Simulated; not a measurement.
Q: The lawrencium ion Lr3+, [Rn] 5f14. Calculated with a radial shooting solver on a logarithmic mesh with Libxc functionals: non-relativistic Kohn-Sham, exchange-only B88, spin-polarised, spherical densities, point nucleus. Every spin shell is full or empty, so the densities are truly spherical. Functionals are evaluated on that one density, not self-consistently. Rank these exchange functionals by their error against the exact value of the orbitals, and give that value: LDA, B88, RPBE, PW91, PW86, OPTX, EV93, revTPSS, SCAN, r2SCAN, MS2, MVS.

A: Exact: -519.296 hartree. From best to worst, with 100 (|E| - |E exact|)/|E exact| (equal figures are ties): SCAN +0.01, MVS +0.05, PW91 +0.06, B88 +0.08, RPBE -0.21, r2SCAN -0.22, PW86 -0.45, EV93 -0.54, MS2 -0.66, revTPSS -0.86, OPTX +2.22, LDA -3.36.

Cost: the calculation behind this took 0.32 s of wall time on one thread (processor not recorded).
